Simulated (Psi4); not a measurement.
CH₃NO, triplet, at a GFN2-xTB geometry (a higher spin typed on purpose: for a closed-shell molecule this is an excited state).

Psi4 was given this input:
```
memory 2 GB

molecule {
0 3
  N    -1.13722207    0.20028280   -0.10649538
  C     0.26362244    0.31632769    0.20402162
  O     1.11258508   -0.61146689   -0.09803474
  H    -1.48720697   -0.66705586    0.29036450
  H    -1.66033283    0.98487706    0.26520907
  H     0.62567895    1.27396809   -0.24995774
}

set basis 6-31g*
set reference uhf

energy('mp2')
print_variables()
```

### Question
What does this run give for the MP2 correlation energy, total energy, SCF-reference <S^2>, nuclear repulsion energy, number of basis functions?

### Answer

The MP2 correlation energy is -0.4175 Eh, the total energy comes out as -169.2303 Eh and the SCF-reference <S^2> comes out as 2.013. The nuclear repulsion energy comes out as 68.3481 Eh and the number of basis functions is 51.

These values belong to the state on which the SCF converged, which isn't shown to be the lowest.
